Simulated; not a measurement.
A short molecular-dynamics run on In(CNMe)H3 (C₂H₆InN).

```yaml
crystal:
  periodic: [false, false, false]
  atoms:
    - {symbol: In, position_ang: [0.000513, 0.005596, -2.637478]}
    - {symbol: C, position_ang: [-0.002317, 0.000178, -0.237949]}
    - {symbol: N, position_ang: [-0.000032, -0.002162, 0.930000]}
    - {symbol: C, position_ang: [-0.000313, -0.004923, 2.341319]}
    - {symbol: H, position_ang: [-1.035716, -0.015855, 2.711257]}
    - {symbol: H, position_ang: [0.508451, 0.896031, 2.713450]}
    - {symbol: H, position_ang: [0.526132, -0.897113, 2.709957]}
    - {symbol: H, position_ang: [1.726950, 0.007466, -2.839292]}
    - {symbol: H, position_ang: [-0.863065, 1.500049, -2.842161]}
    - {symbol: H, position_ang: [-0.860613, -1.489277, -2.849094]}
basis:
  gaussian: {orbitals: def2-SVP}
hamiltonian: {xc: {name: r2SCAN}}
md: {timestep: 0.5 fs, n_steps: 15, ensemble: nve, temperature: 500, initial_velocities: maxwell_boltzmann, seed: 839}
scf: {omitted_lower_state_checks: [starts]}
```

```sh
$ dft run in.yaml --threads 4 --pin off --events-out ev --progress --plain --max-ram 3916MiB
```

```csv
step,time (fs),potential energy (eV),kinetic (eV),T (K),conserved (eV)
0,0.0,-8830.2767,0.5170,500,-8829.7596
1,0.5,-8830.2623,0.5030,486,-8829.7592
2,1.0,-8830.2240,0.4655,450,-8829.7585
3,1.5,-8830.1724,0.4147,401,-8829.7577
4,2.0,-8830.1200,0.3630,351,-8829.7570
5,2.5,-8830.0777,0.3212,311,-8829.7566
6,3.0,-8830.0530,0.2966,287,-8829.7564
7,3.5,-8830.0481,0.2915,282,-8829.7566
8,4.0,-8830.0604,0.3034,293,-8829.7570
9,4.5,-8830.0833,0.3257,315,-8829.7576
10,5.0,-8830.1074,0.3492,338,-8829.7582
11,5.5,-8830.1233,0.3645,353,-8829.7587
12,6.0,-8830.1230,0.3640,352,-8829.7590
13,6.5,-8830.1034,0.3446,333,-8829.7588
14,7.0,-8830.0682,0.3101,300,-8829.7581
15,7.5,-8830.0283,0.2711,262,-8829.7572
```

Velocities are drawn at the set temperature; a run this short doesn't reach equilibrium.

In the def2 sets In takes a core potential; there is no spin–orbit coupling.

Frames (Å, forces in eV/Å):

```xyz
10
time=0.0 fs
In    0.001    0.006   -2.637    0.000    0.000   -0.001
C    -0.002    0.000   -0.238    0.003    0.000    0.001
N     0.000   -0.002    0.930   -0.006    0.000    0.000
C     0.000   -0.005    2.341    0.002    0.000    0.001
H    -1.036   -0.016    2.711    0.000    0.000    0.000
H     0.508    0.896    2.713    0.000    0.000    0.000
H     0.526   -0.897    2.710    0.000    0.000    0.000
H     1.727    0.007   -2.839    0.002    0.000   -0.001
H    -0.863    1.500   -2.842   -0.001    0.002   -0.001
H    -0.861   -1.489   -2.849   -0.001   -0.002   -0.001
10
time=0.5 fs
In    0.001    0.006   -2.638   -0.066   -0.027    0.069
C    -0.003    0.001   -0.236   -0.012    0.002   -0.510
N     0.001   -0.005    0.928    0.025    0.065    0.578
C     0.002   -0.005    2.340   -0.733    0.381    0.135
H    -1.056   -0.016    2.712    0.661   -0.002   -0.207
H     0.510    0.900    2.724   -0.098   -0.150   -0.128
H     0.523   -0.889    2.704    0.146   -0.289    0.138
H     1.715   -0.009   -2.816    0.164    0.018   -0.038
H    -0.869    1.485   -2.850   -0.034    0.089   -0.015
H    -0.855   -1.485   -2.837   -0.054   -0.088   -0.021
10
time=1.0 fs
In    0.001    0.006   -2.638   -0.132   -0.049    0.135
C    -0.004    0.003   -0.234   -0.029    0.008   -1.007
N     0.002   -0.008    0.926    0.054    0.127    1.140
C     0.004   -0.004    2.340   -1.349    0.736    0.223
H    -1.075   -0.015    2.713    1.201   -0.005   -0.368
H     0.510    0.903    2.734   -0.184   -0.284   -0.250
H     0.520   -0.882    2.699    0.286   -0.567    0.270
H     1.704   -0.025   -2.792    0.327    0.033   -0.071
H    -0.875    1.471   -2.858   -0.067    0.176   -0.031
H    -0.850   -1.481   -2.825   -0.107   -0.175   -0.040
10
time=1.5 fs
In    0.001    0.007   -2.638   -0.195   -0.068    0.194
C    -0.004    0.004   -0.232   -0.047    0.016   -1.464
N     0.003   -0.011    0.924    0.082    0.185    1.654
C     0.005   -0.004    2.339   -1.823    1.022    0.277
H    -1.091   -0.015    2.713    1.608   -0.009   -0.481
H     0.511    0.906    2.744   -0.252   -0.391   -0.359
H     0.518   -0.876    2.694    0.401   -0.800    0.385
H     1.693   -0.041   -2.769    0.482    0.046   -0.100
H    -0.881    1.457   -2.867   -0.098    0.257   -0.048
H    -0.844   -1.477   -2.813   -0.158   -0.258   -0.058
10
time=2.0 fs
In    0.001    0.007   -2.638   -0.250   -0.083    0.246
C    -0.005    0.005   -0.230   -0.066    0.026   -1.853
N     0.004   -0.013    0.923    0.108    0.239    2.088
C     0.007   -0.003    2.338   -2.146    1.198    0.314
H    -1.104   -0.015    2.711    1.887   -0.014   -0.549
H     0.511    0.908    2.753   -0.298   -0.464   -0.450
H     0.517   -0.873    2.690    0.472   -0.956    0.467
H     1.684   -0.057   -2.745    0.624    0.057   -0.125
H    -0.888    1.444   -2.875   -0.126    0.332   -0.064
H    -0.840   -1.473   -2.801   -0.204   -0.335   -0.073
10
time=2.5 fs
In    0.001    0.007   -2.638   -0.295   -0.097    0.290
C    -0.006    0.006   -0.229   -0.084    0.037   -2.149
N     0.005   -0.016    0.922    0.131    0.290    2.414
C     0.008   -0.002    2.338   -2.316    1.237    0.346
H    -1.111   -0.015    2.709    2.046   -0.019   -0.578
H     0.510    0.909    2.760   -0.319   -0.499   -0.521
H     0.517   -0.871    2.687    0.488   -1.010    0.509
H     1.676   -0.073   -2.722    0.744    0.065   -0.146
H    -0.895    1.431   -2.883   -0.150    0.397   -0.080
H    -0.835   -1.471   -2.790   -0.245   -0.402   -0.087
10
time=3.0 fs
In    0.001    0.007   -2.639   -0.326   -0.109    0.326
C    -0.006    0.008   -0.228   -0.102    0.047   -2.332
N     0.006   -0.019    0.921    0.152    0.338    2.611
C     0.008    0.000    2.337   -2.336    1.128    0.382
H    -1.114   -0.015    2.704    2.092   -0.024   -0.570
H     0.508    0.908    2.767   -0.315   -0.493   -0.567
H     0.518   -0.872    2.685    0.444   -0.952    0.506
H     1.670   -0.088   -2.700    0.836    0.073   -0.163
H    -0.902    1.419   -2.892   -0.166    0.450   -0.094
H    -0.832   -1.469   -2.778   -0.278   -0.458   -0.098
10
time=3.5 fs
In    0.001    0.008   -2.639   -0.341   -0.124    0.353
C    -0.007    0.009   -0.228   -0.118    0.056   -2.391
N     0.007   -0.022    0.921    0.169    0.385    2.665
C     0.008    0.001    2.336   -2.214    0.880    0.417
H    -1.112   -0.015    2.699    2.025   -0.029   -0.526
H     0.505    0.907    2.772   -0.284   -0.446   -0.589
H     0.520   -0.875    2.685    0.345   -0.793    0.462
H     1.665   -0.104   -2.678    0.895    0.081   -0.176
H    -0.909    1.409   -2.901   -0.175    0.489   -0.107
H    -0.829   -1.469   -2.767   -0.303   -0.498   -0.108
10
time=4.0 fs
In    0.001    0.008   -2.639   -0.338   -0.141    0.372
C    -0.008    0.010   -0.228   -0.132    0.061   -2.321
N     0.008   -0.024    0.921    0.184    0.431    2.573
C     0.008    0.003    2.336   -1.958    0.521    0.442
H    -1.105   -0.015    2.692    1.842   -0.035   -0.448
H     0.502    0.904    2.776   -0.230   -0.362   -0.585
H     0.523   -0.880    2.685    0.206   -0.557    0.387
H     1.663   -0.119   -2.656    0.916    0.090   -0.188
H    -0.917    1.399   -2.910   -0.173    0.512   -0.117
H    -0.826   -1.470   -2.756   -0.316   -0.521   -0.115
10
time=4.5 fs
In    0.001    0.008   -2.639   -0.319   -0.162    0.384
C    -0.008    0.011   -0.228   -0.143    0.063   -2.129
N     0.010   -0.027    0.922    0.194    0.475    2.341
C     0.007    0.005    2.336   -1.577    0.090    0.442
H    -1.094   -0.015    2.684    1.536   -0.043   -0.332
H     0.499    0.901    2.778   -0.154   -0.243   -0.558
H     0.527   -0.887    2.687    0.045   -0.275    0.295
H     1.664   -0.134   -2.635    0.899    0.101   -0.199
H    -0.926    1.391   -2.919   -0.162    0.519   -0.123
H    -0.825   -1.472   -2.746   -0.320   -0.525   -0.120
10
time=5.0 fs
In    0.001    0.009   -2.639   -0.284   -0.190    0.391
C    -0.009    0.013   -0.229   -0.151    0.060   -1.827
N     0.011   -0.029    0.923    0.200    0.518    1.985
C     0.006    0.006    2.335   -1.078   -0.371    0.402
H    -1.079   -0.015    2.676    1.099   -0.054   -0.178
H     0.495    0.896    2.779   -0.060   -0.097   -0.510
H     0.530   -0.894    2.689   -0.119    0.019    0.197
H     1.666   -0.149   -2.614    0.846    0.116   -0.210
H    -0.934    1.384   -2.929   -0.140    0.511   -0.127
H    -0.824   -1.475   -2.735   -0.312   -0.511   -0.124
10
time=5.5 fs
In    0.001    0.009   -2.639   -0.239   -0.224    0.394
C    -0.010    0.014   -0.231   -0.155    0.052   -1.437
N     0.012   -0.031    0.925    0.202    0.560    1.529
C     0.004    0.008    2.335   -0.469   -0.823    0.314
H    -1.061   -0.015    2.667    0.528   -0.068    0.015
H     0.490    0.892    2.779    0.045    0.066   -0.444
H     0.534   -0.901    2.692   -0.271    0.295    0.104
H     1.670   -0.164   -2.594    0.761    0.134   -0.223
H    -0.943    1.378   -2.939   -0.109    0.488   -0.127
H    -0.824   -1.480   -2.725   -0.294   -0.480   -0.127
10
time=6.0 fs
In    0.001    0.009   -2.640   -0.185   -0.264    0.395
C    -0.011    0.015   -0.232   -0.156    0.041   -0.984
N     0.013   -0.034    0.926    0.200    0.598    1.001
C     0.003    0.010    2.335    0.233   -1.232    0.178
H    -1.042   -0.016    2.658   -0.162   -0.085    0.242
H     0.486    0.888    2.777    0.153    0.235   -0.368
H     0.536   -0.907    2.695   -0.398    0.533    0.025
H     1.676   -0.178   -2.574    0.650    0.155   -0.238
H    -0.953    1.374   -2.950   -0.068    0.452   -0.123
H    -0.825   -1.486   -2.716   -0.267   -0.432   -0.129
10
time=6.5 fs
In    0.001    0.009   -2.640   -0.128   -0.310    0.393
C    -0.012    0.017   -0.234   -0.155    0.027   -0.495
N     0.015   -0.036    0.928    0.193    0.633    0.432
C     0.001    0.011    2.335    0.984   -1.571    0.008
H    -1.023   -0.016    2.649   -0.925   -0.105    0.487
H     0.483    0.884    2.775    0.255    0.395   -0.289
H     0.538   -0.912    2.698   -0.492    0.718   -0.036
H     1.684   -0.192   -2.555    0.519    0.179   -0.255
H    -0.962    1.370   -2.960   -0.020    0.404   -0.115
H    -0.826   -1.492   -2.706   -0.233   -0.370   -0.130
10
time=7.0 fs
In    0.000    0.010   -2.640   -0.072   -0.361    0.392
C    -0.013    0.018   -0.236   -0.150    0.010    0.002
N     0.016   -0.038    0.930    0.182    0.663   -0.148
C     0.000    0.012    2.335    1.706   -1.821   -0.169
H    -1.007   -0.017    2.642   -1.677   -0.124    0.725
H     0.480    0.882    2.772    0.341    0.533   -0.215
H     0.539   -0.915    2.701   -0.549    0.843   -0.078
H     1.693   -0.205   -2.536    0.377    0.206   -0.274
H    -0.972    1.368   -2.971    0.034    0.348   -0.104
H    -0.828   -1.500   -2.697   -0.192   -0.297   -0.131
10
time=7.5 fs
In    0.000    0.010   -2.640   -0.019   -0.415    0.390
C    -0.014    0.019   -0.238   -0.144   -0.007    0.482
N     0.017   -0.040    0.932    0.166    0.687   -0.710
C    -0.001    0.013    2.335    2.286   -1.967   -0.314
H    -0.994   -0.018    2.637   -2.299   -0.137    0.919
H     0.477    0.880    2.769    0.403    0.633   -0.153
H     0.538   -0.916    2.704   -0.568    0.903   -0.098
H     1.703   -0.218   -2.518    0.229    0.234   -0.295
H    -0.981    1.366   -2.982    0.093    0.286   -0.089
H    -0.830   -1.508   -2.688   -0.147   -0.217   -0.132
```

Run time 26 s (4 threads of Arm Neoverse V2 on a shared host).
